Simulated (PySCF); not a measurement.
Isomers of C6H10O2SSi.

All values: PBE0/pcSseg-1 (PySCF) at GFN2-xTB geometries, gas phase, one conformer each.

(1) Rank by HOMO energy, highest first.
A. `[CH3:1][S:2][SiH2:3][CH2:4][C:5]1=[CH:6][O:7][C:8](=[O:9])[CH2:10]1` with C1–S2–Si3–C4 -179°, S2–Si3–C4–C5 -64°, Si3–C4–C5–C6 -93°
B. `[CH3:1][S:2][C@@H:3]1[CH2:4][C:5]([SiH2:6][CH:7]=[O:8])=[CH:9][O:10]1` with C1–S2–C3–C4 60°, C4–C5–Si6–C7 -56°, C5–Si6–C7–O8 0°
C. `[CH3:1][CH2:2][O:3][Si@@H:4]([OH:5])[c:6]1[cH:7][cH:8][cH:9][s:10]1` with C1–C2–O3–Si4 157°, C2–O3–Si4–O5 -176°, O3–Si4–O5–H -32°, O3–Si4–C6–C7 -128°
D. `[CH3:1][S:2]/[CH:3]=[CH:4]/[C@H:5]1[O:6][CH2:7][SiH2:8][C:9]1=[O:10]` with C1–S2–C3–C4 0°, C3–C4–C5–O6 151°, C4–C5–O6–C7 75°, C5–O6–C7–Si8 38°, O6–C7–Si8–C9 -18°, C7–Si8–C9–O10 180°
E. `[CH3:1][S@@:2](=[O:3])[CH2:4][c:5]1[cH:6][cH:7][o:8][c:9]1[SiH3:10]` with C1–S2–C4–C5 66°, S2–C4–C5–C6 62°

(2) Rank by the highest Hirshfeld charge on any atom, highest value first.
A. `[CH3:1][O:2][SiH:3]([O:4][CH3:5])[c:6]1[cH:7][cH:8][cH:9][s:10]1` with C1–O2–Si3–O4 47°, O2–Si3–O4–C5 177°, O2–Si3–C6–C7 -5°
B. `[CH2:1]=[C:2]1[CH2:3][C@H:4]([C:5](=[O:6])[O:7][SiH2:8][CH3:9])[S:10]1` with C3–C4–C5–O6 -6°, C4–C5–O7–Si8 175°, C5–O7–Si8–C9 -178°
C. `[CH3:1][S:2][C@@H:3]1[CH2:4][C:5]([SiH2:6][CH:7]=[O:8])=[CH:9][O:10]1` with C1–S2–C3–C4 60°, C4–C5–Si6–C7 -56°, C5–Si6–C7–O8 0°
D. `[CH3:1][S@@:2](=[O:3])[CH2:4][c:5]1[cH:6][cH:7][o:8][c:9]1[SiH3:10]` with C1–S2–C4–C5 66°, S2–C4–C5–C6 62°
E. `[CH3:1][O:2][SiH2:3][c:4]1[cH:5][cH:6][c:7]([O:8][CH3:9])[s:10]1` with C1–O2–Si3–C4 68°, O2–Si3–C4–C5 6°, C6–C7–O8–C9 178°
F. `[CH3:1][C:2](=[O:3])/[CH:4]=[CH:5]/[Si@H:6]1[O:7][CH2:8][CH2:9][S:10]1` with C1–C2–C4–C5 175°, C4–C5–Si6–O7 -9°, C5–Si6–O7–C8 134°, Si6–O7–C8–C9 -39°, O7–C8–C9–S10 45°, C8–C9–S10–Si6 -29°

(3) Rank by the highest IAO charge on any atom, lowest value first.
A. `[CH3:1][S:2][SiH2:3][CH2:4][C:5]1=[CH:6][O:7][C:8](=[O:9])[CH2:10]1` with C1–S2–Si3–C4 -179°, S2–Si3–C4–C5 -64°, Si3–C4–C5–C6 -93°
B. `[CH3:1][O:2][SiH2:3][c:4]1[cH:5][cH:6][c:7]([O:8][CH3:9])[s:10]1` with C1–O2–Si3–C4 68°, O2–Si3–C4–C5 6°, C6–C7–O8–C9 178°
C. `[CH3:1][CH2:2][O:3][Si@@H:4]([OH:5])[c:6]1[cH:7][cH:8][cH:9][s:10]1` with C1–C2–O3–Si4 157°, C2–O3–Si4–O5 -176°, O3–Si4–O5–H -32°, O3–Si4–C6–C7 -128°
D. `[CH3:1][CH2:2][C:3]#[C:4][Si@@H:5]([OH:6])[S:7][CH2:8][CH:9]=[O:10]` with C4–Si5–O6–H 75°, C4–Si5–S7–C8 -41°, Si5–S7–C8–C9 -70°, S7–C8–C9–O10 32°
E. `[CH2:1]=[C:2]1[CH2:3][C@H:4]([C:5](=[O:6])[O:7][SiH2:8][CH3:9])[S:10]1` with C3–C4–C5–O6 -6°, C4–C5–O7–Si8 175°, C5–O7–Si8–C9 -178°
F. `[CH3:1][S:2]/[CH:3]=[CH:4]/[C@H:5]1[O:6][CH2:7][SiH2:8][C:9]1=[O:10]` with C1–S2–C3–C4 0°, C3–C4–C5–O6 151°, C4–C5–O6–C7 75°, C5–O6–C7–Si8 38°, O6–C7–Si8–C9 -18°, C7–Si8–C9–O10 180°

Results:

(1) D (-6.14 eV), B (-6.42 eV), E (-6.54 eV), A (-6.82 eV), C (-6.97 eV).

(2) A (+0.439 e), B (+0.414 e), F (+0.399 e), E (+0.375 e), D (+0.340 e), C (+0.330 e).

(3) F (+0.637 e), A (+0.701 e), E (+0.999 e), B (+1.018 e), D (+1.077 e), C (+1.348 e).

All values together:

| SMILES | μ (D) | HOMO (eV) | LUMO (eV) | lowest IAO charge (e) | highest IAO charge (e) | lowest Hirshfeld charge (e) | highest Hirshfeld charge (e) |
| --- | --- | --- | --- | --- | --- | --- | --- |
| CSC1=CC(=O)[C@]1(C)O[SiH3] | 3.73 | -6.98 | -1.37 | -0.634 (O) | +0.865 (Si) | -0.247 (O) | +0.371 (Si) |
| CCC#C[Si@@H](O)SCC=O | 4.93 | -6.97 | -1.39 | -0.789 (O) | +1.077 (Si) | -0.311 (O) | +0.397 (Si) |
| CC(=O)/C=C/[Si@H]1OCCS1 | 3.91 | -6.97 | -2.10 | -0.644 (O) | +1.062 (Si) | -0.230 (O) | +0.399 (Si) |
| CS[SiH2]CC1=COC(=O)C1 | 5.55 | -6.82 | -0.48 | -0.536 (C) | +0.701 (Si) | -0.263 (O) | +0.316 (Si) |
| C[S@@](=O)Cc1ccoc1[SiH3] | 3.43 | -6.54 | -0.64 | -0.905 (O) | +1.088 (S) | -0.373 (O) | +0.340 (S) |
| CO[SiH](OC)c1cccs1 | 1.78 | -7.04 | -0.76 | -0.646 (O) | +1.333 (Si) | -0.229 (O) | +0.439 (Si) |
| CS/C=C/[C@H]1OC[SiH2]C1=O | 3.46 | -6.14 | -1.60 | -0.512 (C) | +0.637 (Si) | -0.222 (O) | +0.326 (Si) |
| C=C1C[C@H](C(=O)O[SiH2]C)S1 | 2.03 | -6.37 | -0.84 | -0.733 (C) | +0.999 (Si) | -0.239 (O) | +0.414 (Si) |
| CO[SiH2]c1ccc(OC)s1 | 1.64 | -6.18 | -0.38 | -0.634 (O) | +1.018 (Si) | -0.223 (O) | +0.375 (Si) |
| C[SiH2]SC1=C(OC(C)=O)C1 | 3.81 | -6.11 | -0.53 | -0.721 (C) | +0.716 (Si) | -0.246 (O) | +0.337 (Si) |
| CCO[Si@@H](O)c1cccs1 | 1.06 | -6.97 | -0.68 | -0.795 (O) | +1.348 (Si) | -0.305 (O) | +0.442 (Si) |
| CS[C@@H]1CC([SiH2]C=O)=CO1 | 3.34 | -6.42 | -1.56 | -0.508 (C) | +0.704 (Si) | -0.184 (O) | +0.330 (Si) |

Conformers: `[CH3:1][S:2][C:3]1=[CH:4][C:5](=[O:6])[C@:7]1([CH3:8])[O:9][SiH3:10]` with C1–S2–C3–C4 176°, C5–C7–O9–Si10 35°; `[CH3:1][CH2:2][C:3]#[C:4][Si@@H:5]([OH:6])[S:7][CH2:8][CH:9]=[O:10]` with C4–Si5–O6–H 75°, C4–Si5–S7–C8 -41°, Si5–S7–C8–C9 -70°, S7–C8–C9–O10 32°; `[CH3:1][C:2](=[O:3])/[CH:4]=[CH:5]/[Si@H:6]1[O:7][CH2:8][CH2:9][S:10]1` with C1–C2–C4–C5 175°, C4–C5–Si6–O7 -9°, C5–Si6–O7–C8 134°, Si6–O7–C8–C9 -39°, O7–C8–C9–S10 45°, C8–C9–S10–Si6 -29°; `[CH3:1][S:2][SiH2:3][CH2:4][C:5]1=[CH:6][O:7][C:8](=[O:9])[CH2:10]1` with C1–S2–Si3–C4 -179°, S2–Si3–C4–C5 -64°, Si3–C4–C5–C6 -93°; `[CH3:1][S@@:2](=[O:3])[CH2:4][c:5]1[cH:6][cH:7][o:8][c:9]1[SiH3:10]` with C1–S2–C4–C5 66°, S2–C4–C5–C6 62°; `[CH3:1][O:2][SiH:3]([O:4][CH3:5])[c:6]1[cH:7][cH:8][cH:9][s:10]1` with C1–O2–Si3–O4 47°, O2–Si3–O4–C5 177°, O2–Si3–C6–C7 -5°; `[CH3:1][S:2]/[CH:3]=[CH:4]/[C@H:5]1[O:6][CH2:7][SiH2:8][C:9]1=[O:10]` with C1–S2–C3–C4 0°, C3–C4–C5–O6 151°, C4–C5–O6–C7 75°, C5–O6–C7–Si8 38°, O6–C7–Si8–C9 -18°, C7–Si8–C9–O10 180°; `[CH2:1]=[C:2]1[CH2:3][C@H:4]([C:5](=[O:6])[O:7][SiH2:8][CH3:9])[S:10]1` with C3–C4–C5–O6 -6°, C4–C5–O7–Si8 175°, C5–O7–Si8–C9 -178°; `[CH3:1][O:2][SiH2:3][c:4]1[cH:5][cH:6][c:7]([O:8][CH3:9])[s:10]1` with C1–O2–Si3–C4 68°, O2–Si3–C4–C5 6°, C6–C7–O8–C9 178°; `[CH3:1][SiH2:2][S:3][C:4]1=[C:5]([O:6][C:7]([CH3:8])=[O:9])[CH2:10]1` with C1–Si2–S3–C4 -57°, Si2–S3–C4–C5 5°, C4–C5–O6–C7 179°, C5–O6–C7–C8 179°; `[CH3:1][CH2:2][O:3][Si@@H:4]([OH:5])[c:6]1[cH:7][cH:8][cH:9][s:10]1` with C1–C2–O3–Si4 157°, C2–O3–Si4–O5 -176°, O3–Si4–O5–H -32°, O3–Si4–C6–C7 -128°; `[CH3:1][S:2][C@@H:3]1[CH2:4][C:5]([SiH2:6][CH:7]=[O:8])=[CH:9][O:10]1` with C1–S2–C3–C4 60°, C4–C5–Si6–C7 -56°, C5–Si6–C7–O8 0°.

Cost: 12 timed runs behind this (PBE0/pcSseg-1 NMR shielding; inputs of 20 atoms) took 60 s to 3.4 min of wall time each (median 75 s), on one thread of various Arm Neoverse and Intel Xeon processors. The hosts were shared, so the times are rough.
